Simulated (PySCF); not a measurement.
PySCF input file for Ga(OH)(PH2)2 (GaH5OP2), SMILES [OH][Ga]([PH2])[PH2], PBE/def2-TZVP. Coordinates come from a B3LYP-D3(BJ)/def2-SVP optimisation. The structure was generated by enumeration; whether it is a known compound was not checked. One conformer was computed; it need not be the lowest.

```python
import numpy as np
from pyscf import gto, scf, dft, lo
from pyscf.data import radii
from pyscf.prop.polarizability import rks as pol

mol = gto.M(
    atom='''
    Ga    0.22556859   -0.09118727   -0.07097214
    O     1.85293663   -0.58706722   -0.65797704
    H     2.44174704   -0.97586676    0.00132677
    P    -0.30302240   -0.27420058    2.20953940
    H     0.25053884   -1.58895086    2.31950491
    H    -1.62410412   -0.74675080    1.93586714
    P    -1.02483202    0.97475962   -1.72803260
    H    -2.25048103    0.35971634   -1.32244991
    H    -0.71600366   -0.03319065   -2.69289823
    ''',
    basis='def2-TZVP',
    charge=0,
    spin=0,
    max_memory=1600,
    verbose=4,
)
mf = dft.RKS(mol, xc='pbe').density_fit(auxbasis='def2-universal-jkfit')
mf.grids.level = 3
mf.conv_tol = 1e-10
mf.max_cycle = 100
mf.kernel()
mf.analyze()

# [left out here: the lines that compute and print the populations, bond orders and multipoles]
```

Program output:

```
PySCF version 2.14.0

[INPUT] verbose = 4
[INPUT] num. atoms = 9
[INPUT] num. electrons = 74
[INPUT] charge = 0
[INPUT] spin (= nelec alpha-beta = 2S) = 0
[INPUT] symmetry False subgroup None
[INPUT] Mole.unit = angstrom
[INPUT] Symbol           X                Y                Z      unit          X                Y                Z       unit  Magmom
[INPUT]  1 Ga     0.225568590000  -0.091187270000  -0.070972140000 AA    0.426262857404  -0.172318966347  -0.134117907074 Bohr   0.0
[INPUT]  2 O      1.852936630000  -0.587067220000  -0.657977040000 AA    3.501542756875  -1.109396262510  -1.243396401852 Bohr   0.0
[INPUT]  3 H      2.441747040000  -0.975866760000   0.001326770000 AA    4.614233171067  -1.844120910467   0.002507231930 Bohr   0.0
[INPUT]  4 P     -0.303022400000  -0.274200580000   2.209539400000 AA   -0.572629345608  -0.518163999397   4.175424327436 Bohr   0.0
[INPUT]  5 H      0.250538840000  -1.588950860000   2.319504910000 AA    0.473449791166  -3.002681950792   4.383229024484 Bohr   0.0
[INPUT]  6 H     -1.624104120000  -0.746750800000   1.935867140000 AA   -3.069111984578  -1.411154495300   3.658258708145 Bohr   0.0
[INPUT]  7 P     -1.024832020000   0.974759620000  -1.728032600000 AA   -1.936651841485   1.842028719085  -3.265508348320 Bohr   0.0
[INPUT]  8 H     -2.250481030000   0.359716340000  -1.322449910000 AA   -4.252792795229   0.679765365131  -2.499068143356 Bohr   0.0
[INPUT]  9 H     -0.716003660000  -0.033190650000  -2.692898230000 AA   -1.353050821586  -0.062721238396  -5.088840136026 Bohr   0.0

nuclear repulsion = 421.531548158613
number of shells = 73
number of NR pGTOs = 312
number of NR cGTOs = 183
basis = def2-TZVP
ecp = {}


[settings echo left out]
init E= -2684.70742935383
  HOMO = -0.260098416805658  LUMO = -0.0888984887404157  gap/eV = 4.65859
cycle= 1 E= -2684.9548402757  delta_E= -0.247  |g|= 1.39  |ddm|= 2.31
  HOMO = -0.10340933566906  LUMO = -0.0429951498979242  gap/eV = 1.64395
cycle= 2 E= -2682.07390560904  delta_E= 2.88  |g|= 3.58  |ddm|= 3.21
  HOMO = -0.183043124078256  LUMO = -0.0674773877364941  gap/eV = 3.14470
cycle= 3 E= -2685.04601154637  delta_E= -2.97  |g|= 0.867  |ddm|= 3.01
  HOMO = -0.215686152320538  LUMO = -0.0576367184627842  gap/eV = 4.30074
cycle= 4 E= -2685.20079648047  delta_E= -0.155  |g|= 0.193  |ddm|= 0.679
  HOMO = -0.229237395429524  LUMO = -0.0779517702454511  gap/eV = 4.11669
cycle= 5 E= -2685.20424687333  delta_E= -0.00345  |g|= 0.104  |ddm|= 0.267
  HOMO = -0.222704873522154  LUMO = -0.0669766145964914  gap/eV = 4.23758
cycle= 6 E= -2685.20714046204  delta_E= -0.00289  |g|= 0.0381  |ddm|= 0.142
  HOMO = -0.222439123672686  LUMO = -0.068919151105341  gap/eV = 4.17749
cycle= 7 E= -2685.20761712734  delta_E= -0.000477  |g|= 0.00972  |ddm|= 0.0436
  HOMO = -0.222767216434394  LUMO = -0.068940358947497  gap/eV = 4.18584
cycle= 8 E= -2685.20763973674  delta_E= -2.26e-05  |g|= 0.00365  |ddm|= 0.0086
  HOMO = -0.222648966764968  LUMO = -0.068897239421459  gap/eV = 4.18380
cycle= 9 E= -2685.20764245012  delta_E= -2.71e-06  |g|= 0.000977  |ddm|= 0.00275
  HOMO = -0.222636013591428  LUMO = -0.068905444762265  gap/eV = 4.18322
cycle= 10 E= -2685.20764268594  delta_E= -2.36e-07  |g|= 0.000479  |ddm|= 0.00125
  HOMO = -0.222646405347452  LUMO = -0.0689067564609938  gap/eV = 4.18347
cycle= 11 E= -2685.2076427457  delta_E= -5.98e-08  |g|= 9.49e-05  |ddm|= 0.000504
  HOMO = -0.222638701213869  LUMO = -0.0689028102888109  gap/eV = 4.18337
cycle= 12 E= -2685.20764274833  delta_E= -2.63e-09  |g|= 3.07e-05  |ddm|= 0.000144
  HOMO = -0.222637999434619  LUMO = -0.0689029903938225  gap/eV = 4.18334
cycle= 13 E= -2685.20764274854  delta_E= -2.06e-10  |g|= 2.14e-05  |ddm|= 5.78e-05
  HOMO = -0.22263903860226  LUMO = -0.0689032399683153  gap/eV = 4.18336
cycle= 14 E= -2685.20764274866  delta_E= -1.23e-10  |g|= 3.58e-06  |ddm|= 2.29e-05
  HOMO = -0.222639337219368  LUMO = -0.0689035342365922  gap/eV = 4.18336
cycle= 15 E= -2685.20764274868  delta_E= -1.64e-11  |g|= 1.8e-06  |ddm|= 3.39e-06
  HOMO = -0.222639109164239  LUMO = -0.0689031416368054  gap/eV = 4.18337
Extra cycle  E= -2685.20764274867  delta_E= 6.37e-12  |g|= 3.33e-06  |ddm|= 5.05e-06
converged SCF energy = -2685.20764274867
**** SCF Summaries ****
Total Energy =                       -2685.207642748672242
Nuclear Repulsion Energy =             421.531548158613475
One-electron Energy =                -4576.161112160798439
Two-electron Energy =                 1469.421921253512437
Two-electron Coulomb Energy =         1600.699484831604195
DFT Exchange-Correlation Energy =     -131.277563578091701
HOMO-LUMO gap [eV] =                     4.183368757547186
**** MO energy ****
MO #1   energy= -370.941876617648  occ= 2
MO #2   energy= -76.2994544993227  occ= 2
MO #3   energy= -76.2960793545124  occ= 2
MO #4   energy= -45.3385992256268  occ= 2
MO #5   energy= -40.1831297781226  occ= 2
MO #6   energy= -40.1798752267616  occ= 2
MO #7   energy= -40.1791033763692  occ= 2
[...]
pop of  0 Ga 2s           1.99960
pop of  0 Ga 3s           1.99722
pop of  0 Ga 4s           1.06609
pop of  0 Ga 5s           0.00595
pop of  0 Ga 6s           0.00085
pop of  0 Ga 2px          1.99995
pop of  0 Ga 2py          1.99995
pop of  0 Ga 2pz          1.99995
pop of  0 Ga 3px          1.99984
pop of  0 Ga 3py          1.99986
pop of  0 Ga 3pz          1.99984
pop of  0 Ga 4px          0.42658
pop of  0 Ga 4py          0.36697
pop of  0 Ga 4pz          0.58164
pop of  0 Ga 5px          0.00742
pop of  0 Ga 5py          0.00337
pop of  0 Ga 5pz          0.01209
pop of  0 Ga 6px          0.00021
pop of  0 Ga 6py          0.00019
pop of  0 Ga 6pz          0.00032
pop of  0 Ga 3dxy         1.99777
pop of  0 Ga 3dyz         1.99791
pop of  0 Ga 3dz^2        1.99722
pop of  0 Ga 3dxz         1.99725
pop of  0 Ga 3dx2-y2      1.99743
pop of  0 Ga 4dxy         0.00293
pop of  0 Ga 4dyz         0.00186
pop of  0 Ga 4dz^2        0.00199
pop of  0 Ga 4dxz         0.00310
pop of  0 Ga 4dx2-y2      0.00234
pop of  0 Ga 5dxy         0.00229
pop of  0 Ga 5dyz         0.00158
pop of  0 Ga 5dz^2        0.00127
pop of  0 Ga 5dxz         0.00222
pop of  0 Ga 5dx2-y2      0.00167
pop of  0 Ga 6dxy         0.00039
pop of  0 Ga 6dyz         0.00071
pop of  0 Ga 6dz^2        0.00101
pop of  0 Ga 6dxz         0.00074
pop of  0 Ga 6dx2-y2      0.00027
pop of  0 Ga 4f-3         0.00065
pop of  0 Ga 4f-2         0.00069
pop of  0 Ga 4f-1         0.00046
pop of  0 Ga 4f+0         0.00094
pop of  0 Ga 4f+1         0.00072
pop of  0 Ga 4f+2         0.00040
pop of  0 Ga 4f+3         0.00082
pop of  1 O 1s            1.99993
pop of  1 O 2s            1.66719
pop of  1 O 3s            0.00271
pop of  1 O 4s            0.00070
pop of  1 O 5s            0.00006
pop of  1 O 2px           1.54401
pop of  1 O 2py           1.75025
pop of  1 O 2pz           1.68261
pop of  1 O 3px           0.00475
pop of  1 O 3py           0.00408
pop of  1 O 3pz           0.00380
pop of  1 O 4px           0.00012
pop of  1 O 4py           0.00009
pop of  1 O 4pz           0.00029
pop of  1 O 3dxy          0.00079
pop of  1 O 3dyz          0.00226
pop of  1 O 3dz^2         0.00220
pop of  1 O 3dxz          0.00257
pop of  1 O 3dx2-y2       0.00068
pop of  1 O 4dxy          0.00010
pop of  1 O 4dyz          0.00014
pop of  1 O 4dz^2         0.00018
pop of  1 O 4dxz          0.00013
pop of  1 O 4dx2-y2       0.00014
pop of  1 O 4f-3          0.00013
pop of  1 O 4f-2          0.00024
pop of  1 O 4f-1          0.00007
pop of  1 O 4f+0          0.00004
pop of  1 O 4f+1          0.00012
pop of  1 O 4f+2          0.00010
pop of  1 O 4f+3          0.00010
pop of  2 H 1s            0.65083
pop of  2 H 2s            0.00646
pop of  2 H 3s            0.00570
pop of  2 H 2px           0.00105
pop of  2 H 2py           0.00161
pop of  2 H 2pz           0.00137
pop of  3 P 1s            1.99997
pop of  3 P 2s            1.99818
pop of  3 P 3s            1.60858
pop of  3 P 4s            0.00275
pop of  3 P 5s            0.00025
pop of  3 P 2px           1.99975
pop of  3 P 2py           1.99978
pop of  3 P 2pz           1.99977
pop of  3 P 3px           0.97933
pop of  3 P 3py           1.21164
pop of  3 P 3pz           1.32512
pop of  3 P 4px           0.00736
pop of  3 P 4py           0.00455
pop of  3 P 4pz           0.00295
pop of  3 P 5px           0.00051
pop of  3 P 5py           0.00034
pop of  3 P 5pz           0.00048
pop of  3 P 6px           0.00010
pop of  3 P 6py           0.00015
pop of  3 P 6pz           0.00014
pop of  3 P 3dxy          0.00530
pop of  3 P 3dyz          0.00336
pop of  3 P 3dz^2         0.00842
pop of  3 P 3dxz          0.00336
pop of  3 P 3dx2-y2       0.00556
pop of  3 P 4dxy          0.00069
pop of  3 P 4dyz          0.00029
pop of  3 P 4dz^2         0.00065
pop of  3 P 4dxz          0.00015
pop of  3 P 4dx2-y2       0.00102
pop of  3 P 4f-3          0.00006
pop of  3 P 4f-2          0.00006
pop of  3 P 4f-1          0.00031
pop of  3 P 4f+0          0.00011
pop of  3 P 4f+1          0.00016
pop of  3 P 4f+2          0.00011
pop of  3 P 4f+3          0.00045
pop of  4 H 1s            0.95614
pop of  4 H 2s            0.00471
pop of  4 H 3s            0.00106
pop of  4 H 2px           0.00052
pop of  4 H 2py           0.00296
pop of  4 H 2pz           0.00050
pop of  5 H 1s            0.95273
pop of  5 H 2s            0.00462
pop of  5 H 3s            0.00106
pop of  5 H 2px           0.00275
pop of  5 H 2py           0.00068
pop of  5 H 2pz           0.00055
pop of  6 P 1s            1.99997
pop of  6 P 2s            1.99817
pop of  6 P 3s            1.60421
pop of  6 P 4s            0.00278
pop of  6 P 5s            0.00025
pop of  6 P 2px           1.99975
pop of  6 P 2py           1.99979
pop of  6 P 2pz           1.99976
pop of  6 P 3px           1.01571
pop of  6 P 3py           1.41336
pop of  6 P 3pz           1.07345
pop of  6 P 4px           0.00712
pop of  6 P 4py           0.00190
pop of  6 P 4pz           0.00624
pop of  6 P 5px           0.00046
pop of  6 P 5py           0.00038
pop of  6 P 5pz           0.00040
pop of  6 P 6px           0.00014
pop of  6 P 6py           0.00018
pop of  6 P 6pz           0.00013
pop of  6 P 3dxy          0.00692
pop of  6 P 3dyz          0.00878
pop of  6 P 3dz^2         0.00202
pop of  6 P 3dxz          0.00340
pop of  6 P 3dx2-y2       0.00474
pop of  6 P 4dxy          0.00037
pop of  6 P 4dyz          0.00085
pop of  6 P 4dz^2         0.00061
pop of  6 P 4dxz          0.00024
pop of  6 P 4dx2-y2       0.00069
pop of  6 P 4f-3          0.00019
pop of  6 P 4f-2          0.00007
pop of  6 P 4f-1          0.00022
pop of  6 P 4f+0          0.00006
pop of  6 P 4f+1          0.00027
pop of  6 P 4f+2          0.00039
pop of  6 P 4f+3          0.00012
pop of  7 H 1s            0.95778
pop of  7 H 2s            0.00463
pop of  7 H 3s            0.00107
pop of  7 H 2px           0.00251
pop of  7 H 2py           0.00107
pop of  7 H 2pz           0.00041
pop of  8 H 1s            0.94602
pop of  8 H 2s            0.00519
pop of  8 H 3s            0.00110
pop of  8 H 2px           0.00029
pop of  8 H 2py           0.00202
pop of  8 H 2pz           0.00169
 [note: PySCF takes these on meta-Lowdin orbitals]
 ** Mulliken atomic charges  **
charge of    0Ga =      0.51550
charge of    1O =     -0.67057
charge of    2H =      0.33297
charge of    3P =     -0.17174
charge of    4H =      0.03412
charge of    5H =      0.03760
charge of    6P =     -0.15410
charge of    7H =      0.03253
charge of    8H =      0.04369
Dipole moment(X, Y, Z, Debye): -0.42171, -1.25722,  0.93138
Mulliken charges [ 0.3761 -0.4969  0.297  -0.2654  0.084   0.0893 -0.2632  0.0827  0.0965] spin [0. 0. 0. 0. 0. 0. 0. 0. 0.]
lowdin charges [-0.2067 -0.1948  0.1626  0.0331  0.0358  0.0386  0.0513  0.0357  0.0444] spin [0. 0. 0. 0. 0. 0. 0. 0. 0.]
meta_lowdin charges [ 0.5155 -0.6706  0.333  -0.1717  0.0341  0.0376 -0.1541  0.0325  0.0437] spin [0. 0. 0. 0. 0. 0. 0. 0. 0.]
IAO charges [ 0.567  -0.7158  0.35   -0.1384  0.0111  0.015  -0.1196  0.0095  0.0213] spin [0. 0. 0. 0. 0. 0. 0. 0. 0.]
bond order Ga1-O2: Mayer 1.136, Wiberg (Lowdin) 1.575
bond order Ga1-H3: Mayer 0.022, Wiberg (Lowdin) 0.100
bond order O2-H3: Mayer 0.895, Wiberg (Lowdin) 1.045
bond order Ga1-P4: Mayer 0.993, Wiberg (Lowdin) 1.391
bond order P4-H5: Mayer 0.939, Wiberg (Lowdin) 0.958
bond order P4-H6: Mayer 0.938, Wiberg (Lowdin) 0.957
bond order Ga1-P7: Mayer 1.019, Wiberg (Lowdin) 1.406
bond order P7-H8: Mayer 0.937, Wiberg (Lowdin) 0.957
bond order Ga1-H9: Mayer 0.018, Wiberg (Lowdin) 0.103
bond order P7-H9: Mayer 0.939, Wiberg (Lowdin) 0.953
dipole / D [-0.4217 -1.2572  0.9314] traceless quadrupole (Buckingham) / D A [[ 4.3292 -0.0353  4.5881]
 [-0.0353  1.0229 -0.6628]
 [ 4.5881 -0.6628 -5.3521]]
ESP charges [ 0.508  -0.6513  0.3763 -0.2375  0.0469  0.0517 -0.2041  0.037   0.0732]
Isotropic polarizability 93.5014664038
Polarizability anisotropy 44.1601052703
 [note: both in bohr^3. PySCF takes this anisotropy from the diagonal elements only, so it depends on the orientation; the off-diagonal elements here (xy -9.49, xz 4.76, yz -15.40) make the true anisotropy larger]
```

The run converged.

Cost: around 80 core-seconds (rough).
